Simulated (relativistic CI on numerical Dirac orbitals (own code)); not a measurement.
## Electric-dipole transitions in Fm74+

These numbers are calculated, not measured: Dirac-Coulomb-Breit CI, KLI orbitals optimised for each configuration, model QED (radiative potential, 1s self-energy scaled to tabulated hydrogen-like ionisation energies), unscaled Slater integrals (own radial code, finite nucleus).

Configurations in the expansion (outside the closed core [Ne]): 3s²3p⁶3d⁸, 3s²3p⁵3d⁹, 3s²3p⁴3d¹⁰, 3s3p⁶3d⁹, 3p⁶3d¹⁰, 3s3p⁵3d¹⁰, 3s²3p⁶3d⁷4s, 3s²3p⁶3d⁷4p, 3s²3p⁴3d⁹4s, 3s²3p⁶3d⁷4d, 3s²3p⁵3d⁸4s, 3s²3p⁶3d⁷4f, 3s²3p⁴3d⁹4p, 3s²3p⁴3d⁹4d, 3s²3p⁵3d⁸4p, 3s²3p⁶3d⁶4s². Levels of other configurations are missing.

```csv
λ vac (Å),Lower,Upper,A (s⁻¹),log gf,S velocity/length
2.9307,3s²3p⁶3d⁸ ³F4 [1],3s²3p⁵3d⁸4s ³D°3 [132],7.17e+13,-0.19,0.95
2.9600,3s²3p⁶3d⁸ ³F4 [1],3s²3p⁵3d⁸4s ³F°4 [123],6.21e+13,-0.13,0.95
2.9760,3s²3p⁶3d⁸ ¹D2 [2],3s²3p⁵3d⁸4s ³D°3 [121],7.88e+13,-0.14,0.95
2.9799,3s²3p⁶3d⁸ ³F4 [1],3s²3p⁵3d⁸4s ³G°5 [117],9.60e+13,0.15,0.95
3.0568,3s²3p⁶3d⁸ ³F4 [1],3s²3p⁶3d⁷4p ³F°4 [95],6.24e+13,-0.10,0.98
3.2459,3s²3p⁶3d⁸ ³F4 [1],3s²3p⁶3d⁷4p ³G°5 [71],4.57e+13,-0.10,0.98
3.2565,3s²3p⁶3d⁸ ¹G4 [6],3s²3p⁶3d⁷4p ¹G°4 [111],5.33e+13,-0.12,0.98
3.2565,3s²3p⁶3d⁸ ³F4 [1],3s²3p⁶3d⁷4p ⁵D°4 [65],3.58e+13,-0.29,0.98
6.0438,3s²3p⁶3d⁸ ³F2 [8],3s²3p⁵3d⁹ ³D°1 [23],6.04e+13,0.00,0.89
6.0670,3s²3p⁶3d⁸ ³F3 [4],3s²3p⁵3d⁹ ³F°3 [21],1.90e+13,-0.13,0.89
6.0825,3s²3p⁵3d⁹ ³F°3 [16],3s²3p⁴3d¹⁰ ¹D2 [29],7.13e+13,0.30,0.96
6.1281,3s²3p⁶3d⁸ ¹G4 [6],3s²3p⁵3d⁹ ³F°3 [21],4.89e+13,0.29,0.88
6.1368,3s²3p⁶3d⁸ ³P2 [5],3s²3p⁵3d⁹ ³P°2 [20],2.66e+13,-0.12,0.90
6.1982,3s²3p⁶3d⁸ ³F2 [8],3s²3p⁵3d⁹ ³F°2 [22],3.36e+13,-0.01,0.90
6.6177,3s²3p⁵3d⁹ ³F°4 [10],3s3p⁶3d⁹ ³D3 [24],5.02e+13,0.36,0.97
14.142,3s²3p⁶3d⁷4p ³F°4 [36],3s²3p⁵3d⁸4p ³D3 [196],1.20e+13,0.40,0.88
14.187,3s²3p⁶3d⁷4p ³G°5 [37],3s²3p⁵3d⁸4p ³F4 [194],9.32e+12,0.40,0.82
14.192,3s²3p⁶3d⁷4s ⁵F5 [30],3s²3p⁵3d⁸4s ³F°4 [126],8.69e+12,0.37,0.88
14.302,3s²3p⁶3d⁸ ³F4 [1],3s²3p⁵3d⁹ ³D°3 [12],7.14e+12,0.19,0.76
14.586,3s²3p⁶3d⁸ ³F3 [4],3s²3p⁵3d⁹ ³D°2 [14],3.99e+12,-0.20,0.76
14.705,3s²3p⁶3d⁸ ¹G4 [6],3s²3p⁵3d⁹ ³F°3 [16],4.34e+12,-0.01,0.75
14.791,3s²3p⁵3d⁹ ³D°3 [12],3s²3p⁴3d¹⁰ ³P2 [18],7.58e+12,0.09,0.93
14.952,3s²3p⁶3d⁸ ¹D2 [2],3s²3p⁵3d⁹ ¹D°2 [11],3.83e+12,-0.19,0.81
14.974,3s²3p⁶3d⁸ ³F4 [1],3s²3p⁵3d⁹ ³F°4 [10],1.67e+12,-0.30,0.77
16.377,3s²3p⁶3d⁷4p ³G°5 [37],3s²3p⁶3d⁷4d ³H6 [139],8.42e+12,0.64,1.02
17.694,3s²3p⁶3d⁷4s ⁵F4 [44],3s²3p⁶3d⁷4p ⁵G°5 [151],7.31e+12,0.58,1.05
17.704,3s²3p⁶3d⁷4s ⁵F5 [30],3s²3p⁶3d⁷4p ⁵G°6 [92],7.26e+12,0.65,1.06
17.710,3s²3p⁶3d⁷4s ³D3 [34],3s²3p⁶3d⁷4p ³F°4 [100],6.77e+12,0.46,1.03
17.720,3s²3p⁶3d⁷4s ⁵F5 [46],3s²3p⁶3d⁷4p ⁵G°6 [157],7.25e+12,0.65,1.06
17.775,3s²3p⁶3d⁷4s ³H6 [51],3s²3p⁶3d⁷4p ³I°7 [165],7.35e+12,0.72,1.08
```

Terms are leading LS components. Brackets give the number of a level in order of energy, since labels repeat. The list gives strong lines, with weight on those to low levels, among the lowest 200 of 1385 levels, so that lines to higher ones, which can be the strongest, are missing. Levels whose partners in the same complex of configurations lie outside the list can be far off, and so can their lines. Rates are taken at the computed energies, electric ones in the length gauge. A velocity-to-length ratio far from 1 marks an uncertain rate.

At this charge energies of transitions that change n are usually good to better than 1 %, and those within a shell (Δn = 0) to a few per cent.

LS names give the leading component of a level, which can be under half, so a name can repeat, a term be missing and a line seem to break the LS rules.

Cost: the calculation behind this took 0.71 s of wall time on one thread (processor not recorded).
